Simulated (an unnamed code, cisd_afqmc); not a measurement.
Species: AlOFH₄, charge 0, singlet. AlOFH4 (SMILES O.[F][AlH2]).
B3LYP-D3(BJ)/def2-TZVP minimum from the unnamed code:
```xyz
7

Al     0.4722    -0.5475    -0.0575
H      1.0658    -0.9175     1.3659
H      1.2980    -0.7168    -1.3894
F     -1.2001    -0.6898    -0.2213
O      0.2973     1.4448     0.1999
H     -0.6458     1.6418     0.0902
H      0.5654     1.7594     1.0733
```
Charge 0, spin multiplicity 1.

Atomisation energy term by term, kcal/mol (programs: unnamed code, cisd_afqmc). Radicals and triplets start from unrestricted determinants; spin-orbit coupling is neglected. Correlated methods leave the cores frozen. Rows without X2C or -DK are non-relativistic. The Monte Carlo rows (phaseless AFQMC, CISD trial, step 0.005/hartree) carry one-sigma bars that omit the constraint's bias. Outlying blocks are dropped, and bars are widened where a walk drifts. Over all cases where full CI ran beside it in this data, AFQMC minus full CI had a median of +0.1 mEh and passed +0.4 mEh in a tenth of the cases. CBS(X,Y): correlation extrapolated as X^-3, Hartree-Fock from the larger set. A bracket is a step between two methods taken in the basis named. '+ core + X2C': CCSD(T) terms for core correlation (cc-pwCVTZ, 1s frozen past Ne) and scalar relativity (cc-pVTZ-DK). For partners of very few electrons the exact lower level stands in for a higher one.

```csv
term,basis,kcal/mol
Hartree-Fock,cc-pV(Q+d)Z,398.09
CCSD correlation,"CBS(cc-pV(T+d)Z,cc-pV(Q+d)Z)",139.66
(T),"CBS(cc-pV(T+d)Z,cc-pV(Q+d)Z)",7.03
CCSDT(Q) - CCSD(T),cc-pV(D+d)Z,0.49
core correlation,cc-pwCVTZ,-0.16
scalar relativity,"X2C, cc-pVTZ-DK",-1.05
sum: De,,544.1
```

The step beyond CCSD(T) by other levels: AFQMC/CISD in cc-pV(D+d)Z 0.38 ± 0.68 kcal/mol.
